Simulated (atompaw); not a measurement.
Pseudopotential generation for carbon: PAW (atompaw), PBEsol, non-relativistic.

atompaw 4.2.0.5 was run on this input:

```
C 6
GGA-PBESOL loggrid 1500 logderivrange -3 5 201
2 2 0 0 0 0
2 1 2
0 0 0
c
v
v
1
2.70 2.65 2.00 1.50
y
-0.55
n
y
0.4
n
custom polynom gramschmidtortho besselshape
2 0 troulliermartins
1.20
1.20
2.70
2.70
PWSCFOUT
UPFDX 0.0125d0 UPFXMIN -7.d0 UPFZMESH 6.d0
END
```

Command:

```bash
atompaw < C.input > C.log
```

Output (summary file):

```
Completed calculations for C (AE)

 Exchange-correlation type: GGA, Perdew-Burke-Ernzerhof modified (PBEsol)

 Radial integration grid is logarithmic
 r0 =   1.2320561E-03 h =   7.3923368E-03   n =      1500 rmax =   8.0000000E+01

 Non-relativistic calculation

 AEatom converged in  27 iterations
   nz     =   6.00
   delta  =       3.540741479511E-17

 All Electron Orbital energies:
  n  l      occupancy      energy
  1  0      2.0000000E+00 -1.9986042E+01
  2  0      2.0000000E+00 -1.0022729E+00
  2  1      2.0000000E+00 -3.8489132E-01

 Total energy
   Total                    :      -75.15386797761494

 ---
 Completed calculations for C (SC)

 Exchange-correlation type: GGA, Perdew-Burke-Ernzerhof modified (PBEsol)

 Radial integration grid is logarithmic
 r0 =   1.2320561E-03 h =   7.3923368E-03   n =      1500 rmax =   8.0000000E+01

 Non-relativistic calculation

 SCatom converged in   1 iterations
   nz     =   6.00
   delta  =       5.283903584297E-18

 Valence Electron Orbital energies:
  n  l      occupancy      energy
   2  0      2.0000000E+00 -1.0022729E+00
   2  1      2.0000000E+00 -3.8489132E-01

 Total energy
   Total                    :      -75.15386797730535
   Valence                  :      -17.39989161248302

 PAW parameters:
       lmax =            1
         rc =    2.7071509336676107
        irc =         1042
   rc_shape =    2.6674029297610051
    rc_vloc =    1.9990055261930586
    rc_core =    1.5091417375906184
   Vloc: Norm-conserving Troullier-Martins with l= 2;e=   0.0000E+00
   Projector type: polynomial pseudization + Gram-Schmidt ortho.
   Bessel compensation charge shape zeroed at   2.6674E+00

 Number of basis functions     4
 No.   n  nodes  l      Energy         Cp coeff         Occ
  1    2    1    0   -0.1002273E+01  0.1000000E+01  0.2000000E+01
  2  999    2    0   -0.5500000E+00  0.2518471E-03  0.0000000E+00
  3    2    0    1   -0.3848913E+00  0.1000000E+01  0.2000000E+01
  4  999    1    1    0.4000000E+00  0.3824685E+00  0.0000000E+00

 Eigenvalues of overlap operator (in the basis of projectors):
    1        5.09753429E-02
    2        1.69818739E+00
    3        2.47983855E+00
    4        6.23569119E+01

 Orbital leakage outside PAW augmentation regions
   orb  is_core?  %out_of_sphere
   1 0    T           0.00
   2 0    F           7.32
   2 1    F          15.98

 Summary of PAW energies
   Total valence energy     :    -17.39989156724891
   Smooth energy            :     -0.29035669572792
   One center               :    -17.10953487152099
   Smooth kinetic           :      3.29083476391697
   Vloc energy              :     -2.10736599402710
   Smooth exch-corr         :     -2.04902854751968
   One-center xc            :     -7.73488566060947
```

The run took about 0.62 s on one core of a shared server CPU.
